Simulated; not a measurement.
Cost and result up the ladder for Cu(THT)(vinyl) (C₆H₁₁CuS) (19 atoms). The state is a singlet with charge 0. Geometry: PBE-D4/def2-SVP.

```xyz
19

Cu    1.1752    0.3389   -0.9609
S    -0.7953   -0.7084   -1.2102
C    -1.9141    0.5329   -0.3652
C    -2.2671   -0.0609    1.0045
C    -1.0776   -0.9139    1.4625
C    -0.7243   -1.8140    0.2813
H    -2.7962    0.7003   -1.0127
H    -1.3442    1.4785   -0.2839
H    -2.5083    0.7453    1.7274
H    -3.1704   -0.7019    0.9151
H    -0.2070   -0.2641    1.6988
H    -1.3137   -1.5121    2.3670
H     0.2920   -2.2492    0.3297
H    -1.4634   -2.6290    0.1383
C     2.8203    1.2159   -0.6940
C     3.7944    1.3500   -1.6242
H     3.0487    1.6715    0.2945
H     3.7016    0.9440   -2.6488
H     4.7494    1.8763   -1.4191
```

The program on 4 threads of INTEL XEON PLATINUM 8581C on a shared host. Times are rough, and most runs start from the orbitals of an earlier one. PBE0-D4/def2-TZVPD serves as the yardstick here, not as an exact answer. Differences are given only for rows in sets of like size (and for xTB, whose basis is part of the method), since another set adds its own error. Binding counts from free atoms at the same level (Cu doublet, S triplet, C triplet, H doublet; other spins of the atoms weren't run), without zero-point energy or a counterpoise term.

HSE06 is defined as in plane-wave codes, on full-range PBE exchange. Correlated methods freeze 20 core orbitals.

Run but left out: HF/STO-3G, BHLYP-D4/def2-TZVP (restricted singlet, unstable in another Hartree–Fock run and untested here); CCSD(T)/def2-SVP (restricted singlet, unstable towards broken spin symmetry).

Correlated methods converge slowly with the basis.

```csv
level,functions,wall time,binding energy per atom (eV),difference from PBE0-D4/def2-TZVPD (eV),remarks
PBE-D4/def2-SVP,188,2.2 s,4.20,–,–
PBE0-D4/def2-SVP,188,3.4 s,4.12,–,–
PBE-D4/def2-TZVP,334,3.9 s,4.14,0.08,–
r2SCAN-D4/def2-TZVP,334,6.5 s,4.06,-0.01,–
PBE-D4/def2-TZVPD,415,7 s,4.14,0.08,–
HSE06-D4/def2-TZVP,334,8.5 s,4.07,0.00,–
r2SCAN-D4/def2-TZVPD,415,10 s,4.06,-0.01,–
MP2/def2-TZVP,334,11 s,3.96,-0.11,test for broken spin undecided
PBE0-D4/def2-TZVPD,415,13 s,4.07,0.00,–
PBE0-D4/def2-TZVP (with forces),334,15 s,4.07,0.00,–
```

Hardware used for the timed runs behind this: 4 threads of Intel Xeon Platinum 8581C. The machines were shared, and the program was a development build.
